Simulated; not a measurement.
Consider the ligand exchange at a Ge–C bond: `C/[C]([GeH3])=C\F` + `[NH2][GeH2][F]` → `[F][GeH2][NH][GeH3]` + `C/C=C\F`.

Calculated with an electronic-structure code (gas phase, PBE0-D4/def2-TZVP geometries, no zero-point term in ΔE). CBS: MP2 limit from def2 TZ/QZ plus the TZ coupled-cluster correction, frozen cores. Double bonds are as drawn, so ΔE can hold a change between cis and trans. Functionals use def2-TZVPP. B3LYP here is the variant with VWN-RPA as its local correlation; programs differ in this. For Ge outer-core shells are correlated without core-valence functions, which leaves a few kJ/mol of doubt a bond. Scalar relativity is left out up to krypton. One conformer a species, not always the lowest.

`C/[C]([GeH3])=C\F`:

Z-matrix (Å, degrees):
```
C
C 1 1.496
H 1 1.094 2 110.9
H 1 1.094 2 110.8 3 118.4
H 1 1.091 2 111.8 3 -120.8
Ge 2 1.941 1 119.8 3 -59.2
C 2 1.323 1 123.2 3 120.9
H 6 1.539 2 109.8 1 59.6
H 6 1.539 2 109.8 1 -59.3
H 6 1.537 2 109.5 1 -179.8
F 7 1.343 2 122.7 1 -0.0
H 7 1.084 2 126.0 1 180.0
```

`[NH2][GeH2][F]`:

Z-matrix (Å, degrees):
```
Ge
F 1 1.752
N 1 1.811 2 111.5
H 1 1.530 2 105.1 3 -118.3
H 1 1.530 2 105.1 3 118.3
H 3 1.009 1 116.2 2 65.7
H 3 1.009 1 116.2 2 -65.7
```

`[F][GeH2][NH][GeH3]`:

```xyz
10

F    -0.968   -1.304    1.994
Ge    0.539   -0.975    1.166
N     0.219   -0.457   -0.535
Ge   -0.453    1.182   -1.045
H     1.171    0.184    1.942
H     1.300   -2.305    1.182
H     0.040   -1.212   -1.181
H    -0.069    2.158    0.077
H    -1.982    1.143   -1.222
H     0.203    1.587   -2.376
```

`C/C=C\F`:

```xyz
9

C    -0.997   -0.536   -0.160
C     0.435   -0.312    0.182
C     1.071    0.843    0.116
F     0.469    1.975   -0.281
H    -1.094   -1.275   -0.960
H    -1.546   -0.927    0.702
H    -1.478    0.386   -0.484
H     1.029   -1.156    0.518
H     2.113    1.001    0.367
```

```json
{"level": "PBE0-D4", "ΔE (kJ/mol)": "-12.8", "difference from CCSD(T)/CBS": "2.7"}
{"level": "B3LYP-D4", "ΔE (kJ/mol)": "-17.2", "difference from CCSD(T)/CBS": "-1.7"}
{"level": "ωB97X-V", "ΔE (kJ/mol)": "-17.1", "difference from CCSD(T)/CBS": "-1.6"}
{"level": "B2PLYP", "ΔE (kJ/mol)": "-18.3", "difference from CCSD(T)/CBS": "-2.8"}
{"level": "PBE", "ΔE (kJ/mol)": "-10.6", "difference from CCSD(T)/CBS": "4.9"}
{"level": "PBE0", "ΔE (kJ/mol)": "-13.6", "difference from CCSD(T)/CBS": "1.9"}
{"level": "B3LYP", "ΔE (kJ/mol)": "-18.5", "difference from CCSD(T)/CBS": "-3.0"}
{"level": "SCS-MP2/def2-TZVPP", "ΔE (kJ/mol)": "-18.9", "difference from CCSD(T)/CBS": "-3.4"}
{"level": "CCSD/def2-TZVPP", "ΔE (kJ/mol)": "-18.9", "difference from CCSD(T)/CBS": "-3.4"}
{"level": "MP2/def2-QZVPP", "ΔE (kJ/mol)": "-14.4", "difference from CCSD(T)/CBS": "1.1"}
{"level": "CCSD(T)/CBS", "ΔE (kJ/mol)": "-15.5", "difference from CCSD(T)/CBS": "0"}
```

Largest T1 diagnostic among the species: 0.012.

In def2-TZVPP, CCSD(T) changes the Hartree–Fock value by +13.8 kJ/mol (the triples alone add +2.1 kJ/mol) and MP2 changes it by +15.9 kJ/mol.

CCSD(T)/CBS has its own doubt, a few kJ/mol and more with outer-core shells, so smaller differences from it don't rank the levels.

Wall-clock times of runs on species here (7 to 12 atoms): PBE0-D4/def2-TZVPP single point (4 runs), 2.4 to 4.9 s each on 2 to 4 threads; B3LYP-D4/def2-TZVPP single point (4 runs), 3.3 to 7.5 s each on 2 to 4 threads; wB97X-V/def2-TZVPP single point (4 runs), 7.5 to 12 s each on 2 to 4 threads; MP2/def2-QZVPP single point (3 runs), 6.5 to 36 s each on 2 to 4 threads, plus one NVIDIA H100 GPU for one of the runs; CCSD(T)/def2-TZVPP single point (4 runs), 4.3 s to 6.5 min each on 2 to 4 threads, plus one NVIDIA H100 GPU for 2 of the runs; PBE0-D4/def2-TZVP vibrational analysis (2 runs), 46 to 51 s each on 2 threads, plus one NVIDIA H100 GPU for one of the runs. They ran on AMD EPYC 7R13 or Arm Neoverse V1 (where recorded). Some hosts and some GPUs were shared, and the program was a development build.
